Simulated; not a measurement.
Reaction (ligand exchange at the Si–N bond): `O/C(F)=N/[SiH3]` + `F[SiH2]P` → `F[SiH2]P[SiH3]` + `N=C(O)F`

Program: an electronic-structure code. Geometries: PBE0-D4/def2-TZVP. ΔE: electronic, gas phase. CCSD(T)/CBS is the MP2 limit (def2-TZVPP, def2-QZVPP) plus CCSD(T) − MP2 in def2-TZVPP, frozen cores. Functionals use def2-TZVPP. One conformer a species, not always the lowest.

`O/C(F)=N/[SiH3]`:

Cartesian coordinates in Å:
```
O -2.082 0.928 0.924
C -1.082 0.150 0.535
F -1.381 -1.093 0.898
N -0.053 0.509 -0.057
Si 1.306 -0.402 -0.609
H -1.851 1.826 0.654
H 2.518 0.145 0.050
H 1.419 -0.205 -2.076
H 1.206 -1.858 -0.318
```

`F[SiH2]P`:

```xyz
7

F     1.830    0.925   -0.494
Si    0.351    0.323   -0.631
P    -0.504    0.061    1.427
H    -0.484    1.304   -1.368
H     0.466   -0.936   -1.407
H     0.055   -1.234    1.599
H    -1.715   -0.443    0.874
```

`F[SiH2]P[SiH3]`:

Cartesian coordinates in Å:
```
F -1.266 1.810 1.455
Si 0.176 1.391 0.897
P 0.349 -0.836 1.057
Si -0.461 -1.290 -0.997
H 0.268 1.919 -0.489
H 1.212 2.020 1.753
H 1.712 -0.807 0.646
H 0.223 -0.526 -2.073
H -1.904 -0.938 -0.989
H -0.311 -2.744 -1.260
```

`N=C(O)F`:

Z-matrix (Å, degrees):
```
C
O 1 1.323
F 1 1.325 2 108.5
N 1 1.249 2 125.5 3 -180.0
H 2 0.965 1 106.6 3 180.0
H 4 1.013 1 112.0 2 -180.0
```

```
             level  ΔE (kJ/mol)
          PBE-QIDH         18.9
RPA@PBE/def2-TZVPP         24.8
```

Q: What does CCSD(T)/CBS give? (Estimate.)

A: the program gave: +20.7 kJ/mol. The listed levels differ from it by -1.8, 4.1 kJ/mol.

Largest T1 diagnostic among the species: 0.013.

From BLYP to BHLYP (50 % exact exchange), in def2-TZVPP and without D4, ΔE moves by +4.5 kJ/mol. The D4 term adds −5.0 kJ/mol with B3LYP and −2.7 kJ/mol with PBE0; it sums over pairs of atoms, weighted by their polarisabilities, and B3LYP, whose exchange is more repulsive, gets the larger term. In def2-TZVPP, CCSD(T) changes the Hartree–Fock value by −17.6 kJ/mol (the triples alone add −2.5 kJ/mol) and MP2 changes it by −15.5 kJ/mol.

B3LYP here is the variant with VWN-RPA as its local correlation; programs differ in this.

CCSD(T)/CBS has its own doubt, a few kJ/mol and more with outer-core shells, so smaller differences from it don't rank the levels.

Wall-clock times of runs on species here (6 to 10 atoms): PBE0-D4/def2-TZVPP single point (4 runs), 1.2 to 6 s each; MP2/def2-QZVPP single point (4 runs), 6.5 to 39 s each; PBE0-D4/def2-TZVP relaxation (4 runs), 15 s to 2.5 min each; CCSD(T)/def2-TZVPP single point (4 runs), 21 s to 9.7 min each; PBE0-D4/def2-TZVP vibrational analysis (4 runs), 36 s to 3.6 min each. They ran on 2 threads of various AMD EPYC and Arm Neoverse processors. The hosts were shared, so the times are rough. The program was a development build.
